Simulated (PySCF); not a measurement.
B3LYP has the VWN-RPA correlation part, as in Gaussian. 

Calculation: B3LYP-D3(BJ)/def2-TZVP (PySCF 2.14.0).

```python
import json, numpy as np
from pyscf import gto, dft
from fastk import lowrank_exchange
atoms = """
C     -0.081339     0.869040     0.332537
C     -0.614256    -0.452747     0.037965
C      0.687874    -0.329572     0.033369
H     -0.170947     1.795559    -0.232287
H     -1.474088    -1.088418    -0.079941
H      1.650840    -0.792879    -0.090837
"""
def scf(charge, spin, dm0=None):
    mol = gto.M(atom=atoms, basis='def2-tzvp', ecp={}, charge=charge, spin=spin, verbose=4, max_memory=3780)
    mf = dft.KS(mol, xc='b3lyp').density_fit(auxbasis="def2-universal-jkfit")
    mf.disp = 'd3bj'
    mf.grids.level = 3
    mf.conv_tol = 1e-8
    mf.max_cycle = 60
    mf.kernel(dm0)
    if not mf.converged:
        mf = mf.newton().run(mf.mo_coeff, mf.mo_occ).undo_soscf()
    return mf
mf = scf(0, 1)
lowrank_exchange(mf)  # same exchange matrices as the stock routine, built faster for response steps
mo, _, stable, _ = mf.stability(return_status=True)
if not stable:
    mf.kernel(mf.make_rdm1(mo, mf.mo_occ))
e, occ = np.ravel(mf.mo_energy), np.ravel(mf.mo_occ)
ev = 27.211386245988
occupied, empty = np.sort(e[occ > 0]) * ev, np.sort(e[occ == 0]) * ev
print("highest occupied levels (eV):", np.round(occupied[-6:], 3))
print("lowest empty levels (eV):", np.round(empty[:6], 3))
res = dict(converged=bool(mf.converged), energy=mf.e_tot, dispersion=float(mf.get_dispersion()) if mf.do_disp() else 0.0, nlc=bool(mf.do_nlc()), nao=mf.mol.nao, cycles=mf.cycles,
           occupied=occupied[-8:].tolist(), empty=empty[:8].tolist(), dipole=mf.dip_moment().tolist(), s2=float(mf.spin_square()[0]),
           mulliken=mf.mulliken_pop(verbose=3)[1].tolist(), meta_lowdin=mf.mulliken_meta(verbose=3)[1].tolist())
res["spin_pop"] = mf.mulliken_spin_pop(verbose=3)[1].tolist()
json.dump(res, open("result.json", "w"))
```

Output (fastk is a local helper that only speeds up exchange builds; the second block of atomic charges is the meta-Löwdin one):

```
nuclear repulsion = 58.1924911715995
number of shells = 45
number of NR pGTOs = 162
number of NR cGTOs = 111
basis = def2-tzvp
ecp = {}

******** <class 'pyscf.df.df_jk.DFUKS'> ********
method = DFUKS
initial guess = minao
damping factor = 0
level_shift factor = 0
DIIS = <class 'pyscf.scf.diis.CDIIS'>
diis_start_cycle = 1
diis_space = 8
diis_damp = 0
SCF conv_tol = 1e-08
SCF conv_tol_grad = None
SCF max_cycles = 60
direct_scf = False
number electrons alpha = 11  beta = 10
XC library pyscf.dft.libxc version 7.1.2
    S. Lehtola, C. Steigemann, M. J. T. Oliveira, and M. A. L. Marques,  SoftwareX 7, 1–5 (2018)
XC functionals = b3lyp
    P. J. Stephens, F. J. Devlin, C. F. Chabalowski, and M. J. Frisch,  J. Phys. Chem. 98, 11623 (1994)
radial grids:
    Treutler-Ahlrichs [JCP 102, 346 (1995); DOI:10.1063/1.469408] (M4) radial grids

becke partition: Becke, JCP 88, 2547 (1988); DOI:10.1063/1.454033
grids dens level: 3
symmetrized grids: False
small_rho_cutoff = 0
tot grids = 71784
******** <class 'pyscf.df.df.DF'> ********
auxbasis = def2-universal-jkfit
Calc dispersion correction with DFTD3.
Parameters: xc=b3lyp, version=d3bj, atm=False
init E= -116.435653501714
  alpha nocc = 11  HOMO = -0.154139545569347  LUMO = -0.0779914774238115
  beta  nocc = 10  HOMO = -0.349102601567754  LUMO = -0.154139545569357

WARN: HOMO -0.154139545569347 >= LUMO -0.154139545569357

cycle= 1 E= -115.977121128103  delta_E= 0.459  |g|= 0.21  |ddm|= 1.38
  alpha nocc = 11  HOMO = -0.102447041562407  LUMO = 0.012703891556987
  beta  nocc = 10  HOMO = -0.256614807193486  LUMO = 0.0116969118049046
  HOMO = -0.102447041562  LUMO = 0.0116969118049  gap/eV = 3.10602
cycle= 2 E= -115.970694937003  delta_E= 0.00643  |g|= 0.248  |ddm|= 0.423
  alpha nocc = 11  HOMO = -0.164370689799206  LUMO = -0.0139537086553112
  beta  nocc = 10  HOMO = -0.31718252066898  LUMO = -0.041287755268101
  HOMO = -0.164370689799  LUMO = -0.0412877552681  gap/eV = 3.34926
cycle= 3 E= -116.003969570711  delta_E= -0.0333  |g|= 0.0263  |ddm|= 0.285
  alpha nocc = 11  HOMO = -0.165969518051561  LUMO = -0.0179338827255464
  beta  nocc = 10  HOMO = -0.316476134520798  LUMO = -0.0368637388473802
  HOMO = -0.165969518052  LUMO = -0.0368637388474  gap/eV = 3.51315
cycle= 4 E= -116.004217432435  delta_E= -0.000248  |g|= 0.0208  |ddm|= 0.0278
  alpha nocc = 11  HOMO = -0.166861023621493  LUMO = -0.0144294523649851
  beta  nocc = 10  HOMO = -0.314991415508843  LUMO = -0.0358507592607369
  HOMO = -0.166861023621  LUMO = -0.0358507592607  gap/eV = 3.56497
cycle= 5 E= -116.00443876596  delta_E= -0.000221  |g|= 0.003  |ddm|= 0.0192
  alpha nocc = 11  HOMO = -0.166908948382908  LUMO = -0.0149565610768155
  beta  nocc = 10  HOMO = -0.315096680281892  LUMO = -0.0348392402902239
  HOMO = -0.166908948383  LUMO = -0.0348392402902  gap/eV = 3.59380
cycle= 6 E= -116.004449612846  delta_E= -1.08e-05  |g|= 0.000953  |ddm|= 0.00527
  alpha nocc = 11  HOMO = -0.167117767827115  LUMO = -0.0149092063498015
  beta  nocc = 10  HOMO = -0.31496016413662  LUMO = -0.0347619283797346
  HOMO = -0.167117767827  LUMO = -0.0347619283797  gap/eV = 3.60159
cycle= 7 E= -116.004450737603  delta_E= -1.12e-06  |g|= 0.000205  |ddm|= 0.0026
  alpha nocc = 11  HOMO = -0.167131194039705  LUMO = -0.0149156101058484
  beta  nocc = 10  HOMO = -0.314959015872244  LUMO = -0.0347635529363603
  HOMO = -0.16713119404  LUMO = -0.0347635529364  gap/eV = 3.60191
cycle= 8 E= -116.004450784126  delta_E= -4.65e-08  |g|= 9.37e-05  |ddm|= 0.000461
  alpha nocc = 11  HOMO = -0.167129617168303  LUMO = -0.0149202913226607
  beta  nocc = 10  HOMO = -0.31495503223304  LUMO = -0.0347640890849781
  HOMO = -0.167129617168  LUMO = -0.034764089085  gap/eV = 3.60185
cycle= 9 E= -116.004450790644  delta_E= -6.52e-09  |g|= 3.19e-05  |ddm|= 0.000197
  alpha nocc = 11  HOMO = -0.167126862935802  LUMO = -0.0149218514715426
  beta  nocc = 10  HOMO = -0.314953435802511  LUMO = -0.0347624787002671
  HOMO = -0.167126862936  LUMO = -0.0347624787003  gap/eV = 3.60182
Extra cycle  E= -116.004450789971  delta_E= 6.73e-10  |g|= 5.24e-05  |ddm|= 7.94e-05
converged SCF energy = -116.004450789971  <S^2> = 0.75312166  2S+1 = 2.0031192
uhf_internal: lowest eigs of H = [0.13319887 0.36522443 0.37699514]
<class 'pyscf.df.df_jk.DFUKS'> wavefunction is stable in the internal stability analysis
highest occupied levels (eV): [-10.242  -9.42   -8.961  -8.779  -8.57   -4.548]
lowest empty levels (eV): [-0.946 -0.679 -0.406  1.865  1.893  1.912]
Calc dispersion correction with DFTD3.
Parameters: xc=b3lyp, version=d3bj, atm=False
Dipole moment(X, Y, Z, Debye):  0.10779, -1.17861, -0.94906
 ** Mulliken atomic charges   ( Nelec_alpha | Nelec_beta ) **
charge of  0C =     -0.24704  (     3.51922      2.72783 )
charge of  1C =     -0.08791  (     3.09067      2.99724 )
charge of  2C =     -0.08804  (     3.09073      2.99731 )
charge of  3H =      0.11141  (     0.46388      0.42471 )
charge of  4H =      0.15578  (     0.41776      0.42646 )
charge of  5H =      0.15579  (     0.41775      0.42645 )
 ** Mulliken pop alpha/beta on meta-lowdin orthogonal AOs **
 ** Mulliken atomic charges   ( Nelec_alpha | Nelec_beta ) **
charge of  0C =     -0.23275  (     3.51946      2.71329 )
charge of  1C =     -0.08319  (     3.08557      2.99762 )
charge of  2C =     -0.08330  (     3.08562      2.99768 )
charge of  3H =      0.11003  (     0.45862      0.43135 )
charge of  4H =      0.14461  (     0.42537      0.43003 )
charge of  5H =      0.14461  (     0.42536      0.43003 )
 ** Mulliken Spin Density (per atom)  **
spin density of  0 C =      0.79139
spin density of  1 C =      0.09343
spin density of  2 C =      0.09342
spin density of  3 H =      0.03916
spin density of  4 H =     -0.00870
spin density of  5 H =     -0.00870
```

Cost: around 70 core-seconds (rough).
